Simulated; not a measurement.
Results of a calculation; reference values are marked as such.
Species: Th88+. Configuration: [He]. Level of theory: scalar-relativistic Kohn-Sham, SCAN, spin-polarised, spherical densities, finite nucleus; meta-GGA in the generalised Kohn-Sham scheme; Fermi nuclear charge, rms radius 5.7848 fm (a radial shooting solver on a logarithmic mesh with Libxc functionals).

Radial electron density D(r) = 4 pi r^2 rho(r):

```
   r/bohr * D(r) (the largest magnitude, 110, reaches the edge; | marks zero)
 0.000803 |     *
0.0009274 |      *
  0.00108 |        *
 0.001247 |          *
  0.00144 |            *
 0.001676 |               *
 0.001936 |                  *
 0.002254 |                      *
 0.002603 |                         *
 0.003006 |                              *
   0.0035 |                                  *
 0.004042 |                                       *
 0.004705 |                                           *
 0.005434 |                                               *
 0.006275 |                                                   *
 0.007306 |                                                     *
 0.008437 |                                                      *
 0.009744 |                                                     *
  0.01134 |                                                  *
   0.0131 |                                             *
  0.01525 |                                       *
  0.01761 |                               *
  0.02034 |                        *
  0.02368 |                *
  0.02735 |          *
  0.03158 |     *
  0.03677 |  *
  0.04246 |*
  0.04943 |*
  0.05709 *
```

D(r) has 1 maximum, at r = 0.00844 bohr.

Cost: the calculation behind this took 0.08 s of wall time on one thread (processor not recorded).
